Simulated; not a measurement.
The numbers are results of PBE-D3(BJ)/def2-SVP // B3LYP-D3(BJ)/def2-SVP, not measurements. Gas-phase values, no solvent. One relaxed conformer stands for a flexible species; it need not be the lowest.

Reference species: adamantane-like cage (HSi)3(trifluoromethylSi)O6 (neutral, multiplicity 1).

The HOMO–LUMO gap is 7.36 eV. The LUMO comes out as -0.47 eV. The HOMO is -7.83 eV.

After one change: the HOMO–LUMO gap goes up by 0.09 eV; the LUMO rises by 0.57 eV; the HOMO goes up by 0.48 eV.

Problem. Name the change that produced these shifts. The new species is one of these.
A) adamantane-like cage (HSi)3(phenylSi)O6
B) adamantane-like cage (HSi)3(but-3-enylSi)O6
C) adamantane-like cage (HSi)3(2,2,2-trifluoroethylSi)O6
D) adamantane-like cage (HSi)3(n-butylSi)O6

Solution. D, adamantane-like cage (HSi)3(n-butylSi)O6
